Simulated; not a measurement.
The numbers below are computed, except where a source is named.
Question: These are the eigenvalues of the occupied orbitals of an atom or ion with whole-number occupations (eV). Level of theory: Dirac Kohn-Sham, LDA (Slater exchange, Perdew-Wang correlation), spin-unpolarised, spherical densities, point nucleus (a radial shooting solver on a logarithmic mesh with Libxc functionals).

| orbital | eigenvalue |
|---|---|
| 1s1/2 | -218974.1 |
| 2s1/2 | -45591.52 |
| 2p1/2 | -44158.89 |
| 2p3/2 | -29992.95 |
| 3s1/2 | -12343.83 |
| 3p1/2 | -11725.88 |
| 3p3/2 | -8267.450 |
| 3d3/2 | -7447.598 |
| 3d5/2 | -6900.641 |
| 4s1/2 | -3620.472 |
| 4p1/2 | -3331.022 |
| 4p3/2 | -2330.225 |
| 4d3/2 | -1927.419 |
| 4d5/2 | -1776.675 |
| 4f5/2 | -1249.656 |
| 4f7/2 | -1204.646 |
| 5s1/2 | -998.4501 |
| 5p1/2 | -869.4558 |
| 5p3/2 | -572.1080 |
| 5d3/2 | -398.6670 |
| 5d5/2 | -358.7061 |
| 6s1/2 | -216.0963 |
| 6p1/2 | -167.3417 |
| 5f5/2 | -150.9741 |
| 5f7/2 | -141.8252 |
| 6p3/2 | -97.6591 |
| 6d3/2 | -42.6180 |
| 6d5/2 | -36.2439 |
| 7s1/2 | -32.5150 |
| 7p1/2 | -20.0242 |
| 7p3/2 | -10.8481 |
| 6f5/2 | -0.4295 |
| 6f7/2 | -0.4290 |

Which element is it, and in what charge state? The configuration may be excited. Open shells, if any, are shared by 2j + 1.

Answer: Z = 117, tennessine, charge 0: Ts in [Rn] 5f14 6d10 7s1 7p5 6f1. The list shows which subshells hold electrons but not how many an open one holds; the 1s level, -8047.1 hartree, gives Z - s = 126.9 by -(Z - s)^2/2, which with screening and relativity narrows Z to a few neighbours, and the depths of the outer levels then fix element, charge and occupations together.

Run time: the calculation behind this took 0.35 s of wall time on one thread (processor not recorded).
